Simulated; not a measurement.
Problem. These are the eigenvalues of the occupied orbitals of an atom or ion with whole-number occupations (eV). Calculated with a radial shooting solver on a logarithmic mesh with Libxc functionals: scalar-relativistic Kohn-Sham, exchange-only LDA, spin-polarised, spherical densities, point nucleus.

| orbital | eigenvalue |
|---|---|
| 1s | -107520.7 |
| 2s | -20238.10 |
| 2p | -17070.15 |
| 3s | -5393.593 |
| 3p | -4506.651 |
| 3d | -3700.246 |
| 4s | -1678.727 |
| 4p | -1387.324 |
| 4d | -1081.840 |
| 4f | -753.2599 |
| 5s | -687.2043 |
| 5p | -589.5492 |

Which element is it, and in what charge state? The configuration may be excited. Open shells, if any, are filled with parallel spins first.

Solution. Z = 89, actinium, charge +21: Ac21+ in [Xe] 4f14. The list shows which subshells hold electrons but not how many an open one holds; the 1s level, -3951.3 hartree, gives Z - s = 88.9 by -(Z - s)^2/2, which with screening and relativity narrows Z to a few neighbours, and the depths of the outer levels then fix element, charge and occupations together.

Cost: the calculation behind this took 0.28 s on one thread (processor not recorded).
